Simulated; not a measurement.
`C[As]([SiH3])S`, relaxed with RKS PBE0-D4/def2-TZVP from a PBE-D4/def2-SVP geometry. The force threshold is 0.005 eV/Å; the program also tests the step.

Charge 0, multiplicity 1.

Start:

```xyz
11

C    -0.871   -1.136   -0.917
As   -0.889    0.685   -0.100
Si    1.485    0.969   -0.054
S    -0.936    0.061    2.106
H    -0.134   -1.808   -0.436
H    -0.634   -1.032   -1.995
H    -1.885   -1.567   -0.808
H     1.809    2.238    0.683
H     2.002    1.075   -1.468
H     2.155   -0.199    0.622
H    -2.103    0.715    2.367
```

```csv
step,energy (eV),largest force (eV/Å),largest move (Å)
1,-80691.5309,0.569,0.000
2,-80691.5761,0.154,0.032
3,-80691.5784,0.059,0.030
4,-80691.5790,0.044,0.027
5,-80691.5795,0.008,0.013
6,-80691.5795,0.010,0.011
7 (rejected),-80691.5793,0.033,0.014
8,-80691.5795,0.011,0.007
9,-80691.5795,0.005,0.005
10 (rejected),-80691.5795,0.012,0.007
11,-80691.5796,0.001,0.004
```

End:

```xyz
11

C    -0.864   -1.121   -0.904
As   -0.868    0.674   -0.083
Si    1.480    0.962   -0.055
S    -0.930    0.067    2.084
H    -0.148   -1.787   -0.425
H    -0.617   -1.013   -1.962
H    -1.867   -1.537   -0.811
H     1.804    2.224    0.656
H     1.968    1.043   -1.459
H     2.142   -0.186    0.622
H    -2.100    0.673    2.338
```

Run time 69 s (4 threads of an Intel Xeon Platinum 8259CL on a shared host); peak host memory 0.68 GiB.
